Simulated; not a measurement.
Isomers of C6H15Ga (singlet), relaxed with PBE-D4/def2-SVP; total energies from the program at B2PLYP/def2-TZVP.

```tsv
isomer	description	energy (Eh)
A	GaMe2(tBu) (C₆H₁₅Ga)	-2161.99372
B	GaMe2(iBu) (C₆H₁₅Ga)	-2161.99776
C	GaEt3 (C6H15Ga)	-2161.98431
```

Correlated methods freeze 15 core orbitals; core or outer-core shells of Ga are correlated, in sets that lack core-valence functions.

Work out the relative energies (1 Eh = 2625.5 kJ/mol) and the Boltzmann populations at 800 K from electronic energies alone (R = 8.314 J/mol/K).

ΔE: A 10.6, B 0.0, C 35.3 kJ/mol. RT = 6.65 kJ/mol. Factors exp(−ΔE/RT): A 0.203, B 1, C 0.00495; sum 1.208. Populations: A 16.8 %, B 82.8 %, C 0.4 %. Zero-point energy, vibrational entropy and symmetry numbers are left out and can shift these; an error of 4 kJ/mol changes a ratio by a factor of 1.8. Over the other density-functional and correlated levels in def2 sets, the gap between B and A ranges from 7 to 13 kJ/mol.

Run times: 3 timed runs behind this (inputs of 22 atoms) needed 13 to 15 s of wall time each, on 4 threads of Arm Neoverse V2. Launch command: `dft run in.yaml --threads 4 --pin off --events-out ev --progress --plain --max-ram 4787MiB`. The hosts were shared with other jobs. The program was a development build.
